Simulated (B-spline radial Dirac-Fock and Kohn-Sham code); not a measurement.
# X-ray scattering factor of Ra¹⁹⁺

System: radium as Ra¹⁹⁺, configuration [Xe] 4f14 5d1.

Level of theory: Dirac-Fock orbitals of the configuration average with a finite nucleus; a radial finite-basis atomic code. f₀ is the Fourier transform of the spherical electron density, S the Waller-Hartree incoherent function, and s = sin θ/λ.

```tsv
s (Å⁻¹)	f₀	S
0	69.000	0.000
0.05	68.788	0.186
0.1	68.158	0.729
0.15	67.136	1.588
0.2	65.759	2.703
0.25	64.074	4.005
0.3	62.137	5.428
0.35	60.008	6.918
0.4	57.745	8.433
0.45	55.406	9.949
0.5	53.040	11.450
0.6	48.390	14.379
0.7	44.035	17.183
0.8	40.090	19.812
0.9	36.578	22.228
1	33.467	24.420
1.1	30.709	26.416
1.2	28.256	28.261
1.4	24.128	31.641
1.6	20.901	34.737
1.8	18.448	37.609
2	16.622	40.278
2.5	13.696	45.995
3	11.602	50.229
3.5	9.682	53.288
4	8.020	55.606
5	5.861	58.987
6	4.842	61.337
```

f₀ starts at the number of electrons, 69, and has fallen to half at s ≈ 0.97 Å⁻¹. The sum of ⟨r²⟩ over the electrons is 11.57 bohr².

Values without a named source are computed, but for edge energies of neutral atoms, which are taken from tables.
